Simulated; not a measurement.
A set of 12 reactions (redistribution), with CCSD(T)/CBS values in kJ/mol:

```csv
reaction,ΔE
`O[SiH](O)S` + `C[SiH](N)[SiH2]N` → `C[SiH](O)S` + `N[SiH2][SiH](N)O`,-1.8
`[CH3][Ge]([F])([F])[F]` + `C[O][Zn][OH]` → `[F][GeH]([F])[F]` + `C[O][Zn][O]C`,127.4
`FCCBS` + `C[SiH2][SiH2]C=N` → `N=CBCCF` + `C[SiH2][SiH2]S`,25.3
`C[SiH2]Cl` + `C=NBC` → `C=N[SiH2]C` + `CBCl`,70.1
`[OH][Zn][SiH3]` + `C=C=C[SeH]` → `[OH][Zn][SeH]` + `C=C=C[SiH3]`,-136.0
`NBO[SiH2]Cl` + `FCS[SiH3]` → `FCS[SiH2]Cl` + `NBO[SiH3]`,9.8
`C[O][Ge][NH2]` + `[NH2][Sc]([OH])[OH]` → `[NH2][Ge][NH2]` + `C[O][Sc]([OH])[OH]`,-44.3
`F[SiH2]N[SiH2][SiH3]` + `C=C([SiH3])CF` → `C=C([SiH3])[SiH2][SiH3]` + `FCN[SiH2]F`,58.5
`[SiH3]B1C[SiH2]1` + `FB(F)N[SiH3]` → `F[SiH]1CB1[SiH3]` + `FBN[SiH3]`,3.9
`O=C=[N][GeH3]` + `F[Si]([SiH3])(Cl)Cl` → `F[Si](Cl)(Cl)[GeH3]` + `O=C=N[SiH3]`,-59.5
`[CH3][AlH][B](F)[GeH3]` + `CBO` → `[CH3][AlH][BH]O` + `C[B](F)[GeH3]`,0.7
`O=C=[N][InH2]` + `BC=O` → `O=[CH][InH2]` + `BN=C=O`,-3.3
```

Gas-phase electronic energies from the program, PBE0-D4/def2-TZVP geometries. CBS: MP2 limit from def2 TZ/QZ plus the TZ coupled-cluster correction, frozen cores. Functionals use def2-TZVPP. B3LYP here is the variant with VWN-RPA as its local correlation; programs differ in this. Elements past krypton have def2 core potentials. For Ge, In, Sc, Se outer-core shells are correlated without core-valence functions, which leaves a few kJ/mol of doubt a bond. Scalar relativity is left out up to krypton. Each species was taken in one conformer, which may not be the lowest.

(1) Give the mean, mean absolute and largest difference (level minus CCSD(T)/CBS, kJ/mol) for: PBE-D4, PBE0-D4, B3LYP-D4, ωB97X-V, ωB97M-V, r2SCAN, PBE0, B3LYP, HF/def2-TZVPP, SCS-MP2/def2-TZVPP, CCSD/def2-TZVPP, HF/def2-QZVPP, MP2/def2-QZVPP, CCSD/CBS(def2). (Best estimate.)

The largest T1 diagnostic in the set is 0.021, for `BC=O` (customary mark 0.02).

CCSD(T)/CBS is a level of theory with its own doubt, and the functionals carry their triple-zeta basis error, so these figures describe this set and don't rank the functionals.

Results:

(1) Computed: 
```json
{"level": "PBE-D4", "mean": "1.7", "mean absolute": "7.9", "largest": "25.1"}
{"level": "PBE0-D4", "mean": "0.6", "mean absolute": "5.2", "largest": "12.8"}
{"level": "B3LYP-D4", "mean": "-0.6", "mean absolute": "5.6", "largest": "-16.5"}
{"level": "ωB97X-V", "mean": "-0.6", "mean absolute": "3.0", "largest": "-11.2"}
{"level": "ωB97M-V", "mean": "-0.6", "mean absolute": "2.8", "largest": "-9.0"}
{"level": "r2SCAN", "mean": "1.0", "mean absolute": "4.0", "largest": "11.2"}
{"level": "PBE0", "mean": "0.5", "mean absolute": "5.2", "largest": "-13.2"}
{"level": "B3LYP", "mean": "-0.7", "mean absolute": "5.4", "largest": "-17.5"}
{"level": "HF/def2-TZVPP", "mean": "-4.1", "mean absolute": "8.7", "largest": "-21.1"}
{"level": "SCS-MP2/def2-TZVPP", "mean": "-0.4", "mean absolute": "2.1", "largest": "-6.5"}
{"level": "CCSD/def2-TZVPP", "mean": "0.3", "mean absolute": "2.9", "largest": "6.4"}
{"level": "HF/def2-QZVPP", "mean": "-4.5", "mean absolute": "8.8", "largest": "-22.8"}
{"level": "MP2/def2-QZVPP", "mean": "-0.4", "mean absolute": "1.7", "largest": "4.7"}
{"level": "CCSD/CBS(def2)", "mean": "-0.6", "mean absolute": "1.4", "largest": "-3.8"}
```

Wall times of runs on species here (5 to 15 atoms): PBE-D4/def2-TZVPP single point (48 runs), 0.7 to 3.5 s each on 2 to 4 threads, plus one NVIDIA H100 GPU for 2 of the runs; B3LYP-D4/def2-TZVPP single point (48 runs), 1.1 to 9 s each on 2 to 4 threads, plus one NVIDIA H100 GPU for 2 of the runs; B97M-V/def2-TZVPP single point (38 runs), 1.7 to 15 s each on 2 to 4 threads; CCSD(T)/def2-QZVPP single point, 11 s on one NVIDIA H100 GPU, with 2 threads; PBE0-D4/def2-TZVP relaxation (48 runs), 5.5 s to 4.4 min each on 2 to 4 threads, plus one NVIDIA H100 GPU for 2 of the runs; PBE0-D4/def2-TZVP vibrational analysis (38 runs), 26 s to 5.5 min each on 2 to 4 threads. They ran on various AMD EPYC, Arm Neoverse and Intel Xeon processors (where recorded). Some hosts and some GPUs were shared, and the program was a development build.
